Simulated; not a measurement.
## Nudged elastic band run: H5OSbSi

Input file:

```yaml
crystal:
  periodic: [false, false, false]
  atoms:
    - { symbol: O, position_ang: [-1.141327, -0.155883, -0.981337] }
    - { symbol: Si, position_ang: [-0.129299, 0.763075, -0.040754] }
    - { symbol: Sb, position_ang: [1.485296, -0.789259, 1.174436] }
    - { symbol: H, position_ang: [-1.812582, 0.320613, -1.505231] }
    - { symbol: H, position_ang: [0.655198, 1.739228, -0.873366] }
    - { symbol: H, position_ang: [-0.900228, 1.565009, 0.971204] }
    - { symbol: H, position_ang: [1.699519, -1.643265, -0.307665] }
    - { symbol: H, position_ang: [0.143423, -1.799527, 1.562713] }
basis:
  gaussian: { orbitals: def2-mTZVP }
hamiltonian:
  xc: lda
neb:
  order_check: false
  images: 9
  f_tol: 0.05
  max_iterations: 60
  final_atoms:
    - { symbol: O, position_ang: [-1.47986097, 0.09267938, -1.24425046] }
    - { symbol: Si, position_ang: [-0.27375284, 0.51329795, -0.18027495] }
    - { symbol: Sb, position_ang: [0.74270396, -1.73745069, 0.48534508] }
    - { symbol: H, position_ang: [-2.00695338, 0.81675704, -1.62994358] }
    - { symbol: H, position_ang: [0.73523983, 1.41229541, -0.83792118] }
    - { symbol: H, position_ang: [-0.83372799, 1.24453486, 1.0074423] }
    - { symbol: H, position_ang: [2.32973899, -1.10124342, 0.26366158] }
    - { symbol: H, position_ang: [0.78661241, -1.24087952, 2.13594122] }
  initial_path:
    images:
      - { positions_ang: [[-1.141327, -0.155883, -0.981337], [-0.129299, 0.763075, -0.040754], [1.485296, -0.789259, 1.174436], [-1.812582, 0.320613, -1.505231], [0.655198, 1.739228, -0.873366], [-0.900228, 1.565009, 0.971204], [1.699519, -1.643265, -0.307665], [0.143423, -1.799527, 1.562713]] }
      - { positions_ang: [[-1.16277824, -0.13424878, -0.9978832], [-0.13439352, 0.73712733, -0.04681564], [1.41720388, -0.89775636, 1.1086701], [-1.82634411, 0.35189369, -1.51426099], [0.65673577, 1.70736863, -0.8651191], [-0.89078786, 1.53480683, 0.96736254], [1.8073149, -1.56612141, -0.33343529], [0.13304917, -1.73307893, 1.68148158]] }
      - { positions_ang: [[-1.18422947, -0.11261456, -1.01442941], [-0.13948804, 0.71117966, -0.05287728], [1.34911176, -1.00625371, 1.0429042], [-1.84010621, 0.38317438, -1.52329098], [0.65827355, 1.67550925, -0.8568722], [-0.88134771, 1.50460465, 0.96352108], [1.9151108, -1.48897782, -0.35920558], [0.12267534, -1.66663085, 1.80025016]] }
      - { positions_ang: [[-1.20568071, -0.09098034, -1.03097561], [-0.14458256, 0.68523199, -0.05893892], [1.28101963, -1.11475107, 0.9771383], [-1.85386832, 0.41445507, -1.53232096], [0.65981132, 1.64364988, -0.8486253], [-0.87190757, 1.47440248, 0.95967962], [2.02290669, -1.41183424, -0.38497588], [0.11230151, -1.60018278, 1.91901874]] }
      - { positions_ang: [[-1.22713195, -0.06934612, -1.04752181], [-0.14967708, 0.65928432, -0.06500056], [1.21292751, -1.22324842, 0.91137241], [-1.86763042, 0.44573576, -1.54135095], [0.66134909, 1.61179051, -0.8403784], [-0.86246742, 1.4442003, 0.95583816], [2.13070259, -1.33469065, -0.41074617], [0.10192768, -1.53373471, 2.03778732]] }
      - { positions_ang: [[-1.24858319, -0.04771189, -1.06406801], [-0.15477159, 0.63333666, -0.0710622], [1.14483539, -1.33174578, 0.84560651], [-1.88139253, 0.47701645, -1.55038094], [0.66288687, 1.57993113, -0.8321315], [-0.85302728, 1.41399813, 0.9519967], [2.23849849, -1.25754706, -0.43651646], [0.09155385, -1.46728663, 2.15655591]] }
      - { positions_ang: [[-1.29483874, -0.01963364, -1.1001045], [-0.17856784, 0.60932891, -0.09290475], [1.0644091, -1.41288676, 0.77355422], [-1.9065047, 0.54496457, -1.56629347], [0.67735746, 1.54640399, -0.83328944], [-0.84916742, 1.38010547, 0.96308582], [2.25674659, -1.22628633, -0.29648085], [0.23056556, -1.42200521, 2.15243297]] }
      - { positions_ang: [[-1.3410943, 0.00844461, -1.13614099], [-0.20236409, 0.58532117, -0.1147473], [0.98398282, -1.49402774, 0.70150194], [-1.93161687, 0.61291268, -1.582206], [0.69182805, 1.51287684, -0.83444737], [-0.84530756, 1.34621282, 0.97417494], [2.27499469, -1.1950256, -0.15644524], [0.36957727, -1.37672379, 2.14831003]] }
      - { positions_ang: [[-1.38734986, 0.03652287, -1.17217748], [-0.22616034, 0.56131343, -0.13658985], [0.90355653, -1.57516872, 0.62944965], [-1.95672904, 0.6808608, -1.59811852], [0.70629865, 1.4793497, -0.83560531], [-0.8414477, 1.31232017, 0.98526406], [2.29324279, -1.16376487, -0.01640964], [0.50858898, -1.33144237, 2.14418709]] }
      - { positions_ang: [[-1.43360542, 0.06460112, -1.20821397], [-0.24995659, 0.53730569, -0.1584324], [0.82313025, -1.65630971, 0.55739736], [-1.98184121, 0.74880892, -1.61403105], [0.72076924, 1.44582255, -0.83676325], [-0.83758785, 1.27842751, 0.99635318], [2.31149089, -1.13250415, 0.12362597], [0.6476007, -1.28616094, 2.14006416]] }
      - { positions_ang: [[-1.47986097, 0.09267938, -1.24425046], [-0.27375284, 0.51329795, -0.18027495], [0.74270396, -1.73745069, 0.48534508], [-2.00695338, 0.81675704, -1.62994358], [0.73523983, 1.41229541, -0.83792118], [-0.83372799, 1.24453486, 1.0074423], [2.32973899, -1.10124342, 0.26366158], [0.78661241, -1.24087952, 2.13594122]] }
```

Command:

```bash
$ dft run input.yaml --threads 2 --pin off --max-ram 3072MiB --backend cpu --events-out ev --progress --plain --runs-dir out
```

Output, in part (warnings, iteration lines, the closing report on the highest movable image, with atoms numbered from 0):

```
NEB end point (image 0): max|allowed force component| = 1.313e-2 eV/Å (the criterion of neb.relax_end_points is 1.000e-2)
NEB end point (image 10): max|allowed force component| = 1.995e-3 eV/Å (the criterion of neb.relax_end_points is 1.000e-2)
NEB iter   1: max|band force component| = 2.731e0 eV/Å  barrier→ = 3.0272 eV  barrier← = 3.0204 eV  Δτ_max = 0.2000 Å  (330 SCF iters)
NEB iter   2: max|band force component| = 1.641e0 eV/Å  barrier→ = 2.2249 eV  barrier← = 2.2181 eV  Δτ_max = 0.2000 Å  (306 SCF iters)
NEB iter   3: max|band force component| = 9.842e-1 eV/Å  barrier→ = 1.7056 eV  barrier← = 1.6987 eV  Δτ_max = 0.2000 Å  (258 SCF iters)
NEB iter   4: max|band force component| = 5.633e-1 eV/Å  barrier→ = 1.4051 eV  barrier← = 1.3983 eV  Δτ_max = 0.0834 Å  (264 SCF iters)
NEB iter   5: max|band force component| = 6.068e-1 eV/Å  barrier→ = 1.4158 eV  barrier← = 1.4090 eV  CI = image 6  Δτ_max = 0.0753 Å  (259 SCF iters)
NEB iter   6: max|band force component| = 2.441e-1 eV/Å  barrier→ = 1.4538 eV  barrier← = 1.4470 eV  CI = image 6  Δτ_max = 0.0408 Å  (262 SCF iters)
NEB iter   7: max|band force component| = 1.832e-1 eV/Å  barrier→ = 1.4486 eV  barrier← = 1.4417 eV  CI = image 6  Δτ_max = 0.0125 Å  (267 SCF iters)
NEB iter   8: max|band force component| = 1.359e-1 eV/Å  barrier→ = 1.4476 eV  barrier← = 1.4407 eV  CI = image 6  Δτ_max = 0.0144 Å  (265 SCF iters)
NEB iter   9: max|band force component| = 8.696e-2 eV/Å  barrier→ = 1.4469 eV  barrier← = 1.4400 eV  CI = image 6  Δτ_max = 0.0150 Å  (265 SCF iters)
NEB iter  10: max|band force component| = 4.794e-2 eV/Å  barrier→ = 1.4463 eV  barrier← = 1.4394 eV  CI = image 6  Δτ_max = 0.0000 Å  (508 SCF iters)
Total energy: -16486.62333540 eV, -605.8722325414 hartree
Atom 0 at    -1.481520     0.086525    -1.219184 Å, force    -0.022849    -0.014094    -0.014246 eV/Å
Atom 1 at    -0.336977     0.713094    -0.209227 Å, force     0.035963     0.011090     0.032842 eV/Å
Atom 2 at     1.019695    -1.062147     0.764374 Å, force     0.001372    -0.004473     0.000951 eV/Å
Atom 3 at    -2.044746     0.716425    -1.711036 Å, force     0.009880     0.003352    -0.001260 eV/Å
Atom 4 at     0.633637     1.584862    -0.941022 Å, force    -0.012216     0.000774    -0.005877 eV/Å
Atom 5 at    -0.947216     1.406173     0.967316 Å, force    -0.003857    -0.003605    -0.006421 eV/Å
Atom 6 at     2.451254    -1.639832     0.118259 Å, force    -0.007547     0.002112    -0.001165 eV/Å
Atom 7 at     0.705874    -1.805110     2.230519 Å, force    -0.000746     0.004844    -0.004824 eV/Å
Dipole moment:    -0.137140     0.277240    -0.115743 e Å
```

The forces met the threshold. A vibrational analysis at the climbing image gives 2 clearly imaginary modes (672i, 198i cm⁻¹): a point of higher order, so a lower path passes nearby.

Final band (atoms are numbered from 1 in the order of the input):

```csv
image,path coordinate (Å),energy (eV),height of Sb3 over the plane of its neighbours (Å)
0,0.00,0.00,-1.12
1,0.33,0.02,-1.06
2,0.65,0.08,-1.00
3,0.98,0.18,-0.90
4,1.30,0.43,-0.68
5,1.63,1.03,-0.33
6,1.95,1.45,0.04
7,2.30,0.95,0.43
8,2.66,0.28,0.79
9,3.01,0.05,1.01
10,3.36,0.01,1.10
```

Run time: 2.1 min on 2 threads of Intel(R) Xeon(R) Platinum 8375C CPU @ 2.90GHz (Ice Lake), on a shared host, peak memory 0.15 GiB.
